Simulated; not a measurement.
Values are calculated unless marked as measured or tabulated.
Ionisation ladder of europium, from Eu XLV to Eu LXIII. Each ion is in the ground configuration listed by NIST, and IE = E(next ion) - E(this ion), with E = 0 for the bare nucleus. Level of theory: scalar-relativistic Kohn-Sham, LDA (Slater exchange, VWN5 correlation), spin-polarised, spherical densities, finite nucleus; open shells are filled with parallel spins first (spin-orbit coupling, left out, can overturn this in heavy ions); Fermi nuclear charge, rms radius 5.1115 fm (a radial shooting solver on a logarithmic mesh with Libxc functionals).

species    configuration  IE, Delta-SCF (eV)  -e(HOMO) (eV)     HOMO  IE, NIST (eV)    kind  error (eV)
Eu XLV          [Ar] 3d1              3491.9         3437.0    3d up           3510  theory       -18.1
Eu XLVI             [Ar]              3875.3         3827.6       3p           3823  theory       +52.3
Eu XLVII    [Ne] 3s2 3p5              3974.1         3926.5  3p down           3921  theory       +53.1
Eu XLVIII   [Ne] 3s2 3p4              4071.7         4024.8  3p down           4031  theory       +40.7
Eu XLIX     [Ne] 3s2 3p3              4198.2         4148.8    3p up           4131  theory       +67.2
Eu L        [Ne] 3s2 3p2              4299.6         4250.5    3p up           4400  theory      -100.4
Eu LI       [Ne] 3s2 3p1              4399.8         4351.5    3p up           4513  theory      -113.2
Eu LII          [Ne] 3s2              4741.2         4698.2       3s           4729  theory       +12.2
Eu LIII         [Ne] 3s1              4848.7         4805.8    3s up           4838  theory       +10.7
Eu LIV              [Ne]             11090.0        10957.6       2p          10880  theory      +210.0
Eu LV       [He] 2s2 2p5             11362.0        11230.4  2p down          11153  theory      +209.0
Eu LVI      [He] 2s2 2p4             11629.2        11500.6  2p down          11457  theory      +172.2
Eu LVII     [He] 2s2 2p3             11991.7        11853.8    2p up          11739  theory      +252.7
Eu LVIII    [He] 2s2 2p2             12273.0        12136.0    2p up          12718  theory      -445.0
Eu LIX      [He] 2s2 2p1             12549.2        12415.4    2p up          13050  theory      -500.8
Eu LX           [He] 2s2             13479.1        13376.6       2s          13462  theory       +17.1
Eu LXI          [He] 2s1             13750.6        13647.3    2s up        13738.6  theory       +12.0
Eu LXII             [He]               55956          55543       1s        55865.9  theory       +90.3
Eu LXIII             1s1               57115          56699    1s up        57120.6  theory        -5.8

Reference values: NIST Atomic Spectra Database (exp. = measured, semi-emp. = semi-empirical, theory = theoretical value adopted there). The ionisation energy per charge of the ion left behind rises most, in proportion, at Eu LXII ([He]), from 225.42 to 902.52 eV. Open shells are spherical and high-spin; term and fine-structure splittings are not resolved. Spin-orbit splitting is averaged out at the scalar-relativistic level.

Run times: 19 timed runs behind this needed 0.03 to 0.12 s of wall time each (median 0.06 s), on one thread (processor not recorded).
